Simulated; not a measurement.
Saddle point of C2H9BrSi, closed shell (C₂H₈Si (C[SiH2]C) + HBr → CH₅BrSi ([CH3][SiH2][Br]) + CH₄; bonds formed: Si1–Br7, C2–H6; bonds broken: Si1–C2, H6–Br7), PBE0-D4/def2-TZVP structure:

Si1  (-0.365, -0.712, 0.059)
C2  (0.659, 0.627, 1.406)
H3  (-1.670, -1.108, 0.609)
H4  (0.613, -1.727, 0.564)
C5  (-0.014, -0.508, -1.747)
H6  (-0.312, 0.970, 0.734)
Br7  (-1.847, 1.708, -0.245)
H8  (0.620, 1.666, 1.753)
H9  (1.623, 0.469, 0.926)
H10  (0.507, -0.023, 2.266)
H11  (-0.939, -0.331, -2.294)
H12  (0.502, -1.396, -2.123)
H13  (0.624, 0.364, -1.907)
(Å)

Energies are electronic, without zero-point energy. Barriers and step energies count from the start structure reached by relaxing down the imaginary mode; all methods use the PBE0-D4 structures, on which another method's saddle can fall below an end. Program: an electronic-structure code. Basis: def2-TZVPP, with def2-QZVPP for the basis limit. Cores are frozen in the correlated methods. Filled d shells of the heavier atoms are correlated. The def2 sets are not built for correlating such inner shells, so the correlated values are less sure here. B3LYP uses VWN-RPA correlation. Extrapolation: Hartree–Fock as exp(−7.88 √X), correlation as X^−2.97.

```tsv
method	barrier (kcal/mol)	step energy (kcal/mol)
SPW92	26.31	-20.13
PBE-D4	31.46	-22.90
BLYP-D4	?	-23.29
r2SCAN-D4	?	-24.34
B97M-V	38.34	-23.81
PBE0-D4	33.86	-23.91
B3LYP-D4	37.02	-24.14
r2SCAN0-D4	34.68	-24.91
BHLYP-D4	39.57	-25.59
CAM-B3LYP-D4	38.94	-23.79
wB97X-V	38.18	-24.36
wB97M-V	?	-24.29
B2PLYP	38.64	-24.75
PBE-QIDH	36.12	-24.81
RPA on PBE	41.13	-23.36
HF	48.37	-28.33
MP2	37.26	-24.83
CCSD	41.66	-24.11
CCSD(T)	39.76	-23.70
```

(1) Fill in the withheld barriers. (Judge from chemistry; the value comes from the calculation.)

No T1 diagnostic of these runs exceeds 0.010.

## Answers

(1) Computed: BLYP-D4 35.28; r2SCAN-D4 33.13; wB97M-V 36.42 kcal/mol. Each is the energy of the saddle less that of the start structure, by the same method.

For comparison, the barrier by CCSD(T) at an estimated basis limit (MP2 extrapolated from triple and quadruple zeta, plus CCSD(T) − MP2 in triple zeta) is 37.56 kcal/mol.

Labels in which every atom is bracketed show which atoms are joined, not bond orders.

For scale, one of the runs: CCSD(T)/def2-TZVPP, 278 basis functions, launched by `dft run in.yaml --threads 8 --pin off --events-out ev --progress --plain --max-ram 19148MiB`. Hardware: 8 CPU threads of an Arm Neoverse V2, shared host. Wall time 3 min; peak host memory 7.8 GiB.
